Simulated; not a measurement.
Calculated with an electronic-structure code (gas phase, PBE0-D4/def2-TZVP geometries, no zero-point term in ΔE). CBS: MP2 limit from def2 TZ/QZ plus the TZ coupled-cluster correction, frozen cores. DFT in def2-TZVPP. HSE06 is defined as in plane-wave codes. For Ge outer-core shells are correlated without core-valence functions, which leaves a few kJ/mol of doubt a bond. Scalar relativity is left out up to krypton.

`B[SiH2][GeH3]` + `CNC` → `BN(C)C` + `[SiH3][GeH3]`  (cleavage of the B–Si bond)

`B[SiH2][GeH3]`:

```xyz
10

B     1.761   -0.597   -0.413
Si    0.127    0.378   -0.979
Ge   -1.276    0.142    0.954
H     2.625   -0.040    0.198
H     1.856   -1.778   -0.570
H    -0.609   -0.220   -2.126
H     0.302    1.837   -1.215
H    -0.609    0.761    2.193
H    -1.560   -1.341    1.245
H    -2.617    0.858    0.713
```

`CNC`:

```xyz
10

C    -0.610   -0.982   -0.353
N     0.615   -0.218   -0.281
C     0.421    1.096    0.285
H    -0.402   -1.984   -0.733
H    -1.298   -0.500   -1.054
H    -1.136   -1.079    0.612
H     1.304   -0.726    0.258
H    -0.213    1.690   -0.382
H     1.380    1.611    0.371
H    -0.060    1.092    1.278
```

`BN(C)C`:

Z-matrix (Å, degrees):
```
C
N 1 1.445
H 1 1.096 2 110.9
H 1 1.088 2 109.9 3 -120.3
H 1 1.096 2 110.9 3 119.4
C 2 1.445 1 113.1 3 -59.7
B 2 1.385 1 123.4 3 120.3
H 6 1.096 2 110.9 1 59.7
H 6 1.096 2 110.9 1 -59.6
H 6 1.088 2 109.9 1 -180.0
H 7 1.198 2 118.9 1 -180.0
H 7 1.198 2 118.9 1 0.0
```

`[SiH3][GeH3]`:

Cartesian coordinates in Å:
```
Si -0.356 0.455 1.052
Ge 0.350 -0.446 -1.032
H -0.558 1.923 0.932
H 0.670 0.195 2.096
H -1.637 -0.173 1.471
H -0.708 -0.190 -2.118
H 0.569 -1.964 -0.919
H 1.671 0.201 -1.482
```

(1) Is it downhill or uphill in electronic energy at CCSD(T)/CBS, and by how much? (Best estimate.)

(2) What do these levels give: revPBE-D4, r2SCANh-D4, r2SCAN0-D4, PBE-QIDH, r2SCAN, PBE0, HSE06, HF/def2-SVP, SCS-MP2/def2-QZVPP, HF/CBS(def2), MP2/CBS(def2), CCSD/CBS(def2)? (Estimate.)

Largest T1 diagnostic among the species: 0.013.

Answers

(1) The program gave: Downhill: ΔE = -42.4 kcal/mol.

(2) The calculation gave: revPBE-D4 -40.3, r2SCANh-D4 -41.8, r2SCAN0-D4 -41.8, PBE-QIDH -42.2, r2SCAN -41.7, PBE0 -40.8, HSE06 -40.8, HF/def2-SVP -42.8, SCS-MP2/def2-QZVPP -43.6, HF/CBS(def2) -41.3, MP2/CBS(def2) -43.9, CCSD/CBS(def2) -41.9 kcal/mol.

From BLYP to BHLYP (50 % exact exchange), in def2-TZVPP and without D4, ΔE moves by −0.7 kcal/mol. In def2-TZVPP, CCSD(T) changes the Hartree–Fock value by −1.6 kcal/mol (the triples alone add −0.5 kcal/mol) and MP2 changes it by −3.1 kcal/mol. At CCSD(T), def2-SVP lies −4.0 kcal/mol from the extrapolated value and def2-TZVPP −0.4 kcal/mol.

Wall-clock times of runs on species here (8 to 12 atoms): revPBE-D4/def2-TZVPP single point (4 runs), 0.65 to 4.9 s each; PBE0-D4/def2-TZVPP single point (4 runs), 0.8 to 6 s each; r2SCANh-D4/def2-TZVPP single point (4 runs), 1.4 to 11 s each; r2SCAN0-D4/def2-TZVPP single point (4 runs), 1.4 to 10 s each; PBE0-D4/def2-TZVP relaxation (4 runs), 3.3 to 39 s each; PBE0-D4/def2-TZVP vibrational analysis (4 runs), 26 s to 5 min each. They ran on 2 threads of Arm Neoverse V1 (where recorded). Some hosts were shared with other jobs. The program was a development build.
